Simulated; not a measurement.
`BSB` + `OC(F)Cl` → `BOC(F)Cl` + `BS` at 700 K and 1 bar (ligand exchange at a B–S bond).

Isolated molecules relaxed with PBE0-D4/def2-TZVP; ΔE leaves out vibrations. CCSD(T)/CBS adds triple-zeta CCSD(T) − MP2 to the extrapolated MP2 energy (def2 sets, frozen cores). This one scheme is used for every species. One conformer a species, not always the lowest.

```csv
species,CCSD(T)/CBS energy (Eh),H − E (kJ/mol),S (J/(mol·K))
`BSB`,-449.77944,166.1,351.1
`OC(F)Cl`,-673.99326,140.6,354.4
`BOC(F)Cl`,-699.41246,185.8,408.4
`BS`,-424.38198,115.9,297.3
```

H − E and S are ideal-gas, rigid-rotor, harmonic terms from PBE0-D4/def2-TZVP, for one conformer and one mirror image of each species. 1 Eh = 2625.50 kJ/mol, R = 8.31446 J/(mol·K).

By hand: ΔE, ΔH, ΔS and ΔG.

ΔE = (-699.41246) + (-424.38198) − (-449.77944) − (-673.99326) = -0.02174 Eh = -57.1 kJ/mol. Δ(H − E) = 185.8 + 115.9 − 166.1 − 140.6 = -5.0, so ΔH = -62.1 kJ/mol. ΔS = 408.4 + 297.3 − 351.1 − 354.4 = 0.2 J/(mol·K). ΔG = -62.1 − 700 × (0.2)/1000 = -62.2 kJ/mol.

By hand: the equilibrium constant, and the temperature at which ΔG would vanish if ΔH and ΔS stayed fixed.

log₁₀ K = −ΔG/(RT ln 10) = 4.6. ΔH and −TΔS have one sign here, so there is no such temperature.

The number of gas molecules stays the same, so ΔS is small and ΔH decides. A doubt of 5 kJ/mol in ΔE shifts log₁₀ K by 0.4 here. Other conformers and mirror images would add mixing entropy, several J/(mol·K) or more a flexible species. These are equilibria of isolated gas molecules and say nothing of rates. Largest T1 diagnostic: 0.015 (customary marks: 0.02 for closed shells, 0.045 for open ones).

ΔS is within the doubt of such terms, so its sign, and with it that verdict, could turn.

Wall-clock times of runs on species here (5 to 8 atoms): PBE0-D4/def2-TZVP relaxation (4 runs), 4.1 to 54 s each; PBE0-D4/def2-TZVP vibrational analysis (4 runs), 8 s to 2.7 min each. They ran on 2 threads of various AMD EPYC and Arm Neoverse processors. The hosts were shared with other jobs. The program was a development build.
